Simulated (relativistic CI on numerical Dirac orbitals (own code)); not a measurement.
# Inner-shell lines of Os LII

These numbers are calculated, not measured: Dirac-Coulomb-Breit CI, orbitals from a KLI potential per configuration, model QED (radiative potential, 1s self-energy scaled to tabulated hydrogen-like ionisation energies), unscaled Slater integrals (own radial code, finite nucleus).

Configuration list (outside the closed core 1s2 2s2 3s2 3p6): 2p⁶3d⁷, 2p⁵3d⁸, 2p⁵3d⁷4s. Levels of other configurations are missing.

The table holds the strongest lines. The upper levels have an inner-shell vacancy. Auger decay, open to those above the ionisation limit, is not computed, and radiative decays to configurations outside the model are missing too. Absolute energies can be off by a few tenths of a per cent, so close lines can change order. LS names give the leading component, which can be well under half, for lower levels too. Brackets number the levels in order of energy.

```tsv
λ (Å)	Upper	Lower	A (s⁻¹)	gA (s⁻¹)
1.36332	2p⁵3d⁸ ²G°7/2 [36]	2p⁶3d⁷ ²F7/2 [10]	9.89e+14	7.92e+15
1.36258	2p⁵3d⁸ ²H°11/2 [34]	2p⁶3d⁷ ²H11/2 [9]	6.25e+14	7.50e+15
1.36241	2p⁵3d⁸ ⁴F°9/2 [23]	2p⁶3d⁷ ⁴F9/2 [1]	1.45e+15	1.45e+16
1.36158	2p⁵3d⁸ ²D°5/2 [26]	2p⁶3d⁷ ²D5/2 [3]	1.45e+15	8.67e+15
1.36148	2p⁵3d⁸ ²D°5/2 [46]	2p⁶3d⁷ ²F7/2 [17]	1.33e+15	7.96e+15
1.36146	2p⁵3d⁸ ²P°3/2 [48]	2p⁶3d⁷ ²D5/2 [18]	1.73e+15	6.93e+15
1.36134	2p⁵3d⁸ ²G°7/2 [45]	2p⁶3d⁷ ²H9/2 [15]	1.61e+15	1.29e+16
1.36055	2p⁵3d⁸ ²P°3/2 [28]	2p⁶3d⁷ ²D5/2 [3]	1.88e+15	7.52e+15
1.36026	2p⁵3d⁸ ²G°9/2 [40]	2p⁶3d⁷ ²H11/2 [9]	2.08e+15	2.08e+16
1.36007	2p⁵3d⁸ ⁴S°3/2 [39]	2p⁶3d⁷ ⁴P5/2 [7]	2.11e+15	8.45e+15
1.35936	2p⁵3d⁸ ²G°7/2 [38]	2p⁶3d⁷ ⁴F9/2 [5]	1.88e+15	1.50e+16
1.35918	2p⁵3d⁸ ⁴D°7/2 [25]	2p⁶3d⁷ ⁴F9/2 [1]	2.35e+15	1.88e+16
1.35892	2p⁵3d⁸ ⁴D°5/2 [37]	2p⁶3d⁷ ⁴F7/2 [4]	1.13e+15	6.79e+15
1.17656	2p⁵3d⁸ ²F°7/2 [60]	2p⁶3d⁷ ²D5/2 [18]	8.43e+14	6.74e+15
1.17559	2p⁵3d⁸ ²G°9/2 [50]	2p⁶3d⁷ ²H11/2 [9]	1.39e+15	1.39e+16
1.17544	2p⁵3d⁸ ²F°5/2 [52]	2p⁶3d⁷ ²F7/2 [10]	1.21e+15	7.26e+15
1.17501	2p⁵3d⁸ ²H°9/2 [58]	2p⁶3d⁷ ²H9/2 [15]	9.09e+14	9.09e+15
1.17443	2p⁵3d⁸ ²D°5/2 [59]	2p⁶3d⁷ ²F7/2 [17]	1.30e+15	7.80e+15
1.1743	2p⁵3d⁸ ²D°3/2 [63]	2p⁶3d⁷ ²D3/2 [19]	2.22e+15	8.87e+15
1.17315	2p⁵3d⁸ ²F°7/2 [60]	2p⁶3d⁷ ²H9/2 [15]	1.23e+15	9.82e+15
```

Timing: the run behind this took 0.73 s of wall time on one thread (processor not recorded).
